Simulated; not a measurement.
Reaction (substitution at a C–As bond): `OCC[AsH2]` + NH₃ → `NCCO` + `[AsH3]`

Computed with an electronic-structure code on PBE0-D4/def2-TZVP structures; ΔE is electronic, products minus reactants. CCSD(T)/CBS adds triple-zeta CCSD(T) − MP2 to the extrapolated MP2 energy (def2 sets, frozen cores). This one scheme is used for every species. DFT in def2-TZVPP. HSE06 is defined as in plane-wave codes. For As outer-core shells are correlated without core-valence functions, which leaves a few kJ/mol of doubt a bond. Scalar relativity is left out up to krypton. Each species was taken in one conformer, which may not be the lowest.

Question: Is it downhill or uphill in electronic energy at CCSD(T)/CBS, and by how much? (Estimate.)

Answer: the program gave: Uphill: ΔE = +0.42 eV.

Question: What do these levels give: PBE-D4, B97M-V, HSE06-D4, ωB97X-V, CCSD(T)/def2-SVP, HF/def2-QZVPP? (Estimate.)

Answer: The calculation gave: PBE-D4 0.37, B97M-V 0.35, HSE06-D4 0.36, ωB97X-V 0.33, CCSD(T)/def2-SVP 0.15, HF/def2-QZVPP 0.24 eV.

Largest T1 diagnostic among the species: 0.011.

The D4 term adds +0.06 eV with B3LYP and +0.03 eV with PBE0; it sums over pairs of atoms, weighted by their polarisabilities, and B3LYP, whose exchange is more repulsive, gets the larger term. Leaving LDA and LC-ωPBE aside and taking each functional with its dispersion term where it has one, the values, not all of them listed here, spread over 0.07 eV, from CAM-B3LYP-D4 to revPBE-D4. LDA lies −0.06 eV from PBE without D4. At CCSD(T), def2-SVP lies −0.26 eV from the extrapolated value and def2-TZVPP −0.02 eV.

B3LYP here is the variant with VWN-RPA as its local correlation; programs differ in this.

Wall times of runs on species here (4 to 11 atoms): revPBE-D4/def2-TZVPP single point (4 runs), 0.25 to 4.2 s each; PBE0-D4/def2-TZVP vibrational analysis (4 runs), 4.7 s to 4.9 min each. They ran on 2 to 4 threads of AMD EPYC 7R13 (where recorded). Some hosts were shared with other jobs. The program was a development build.
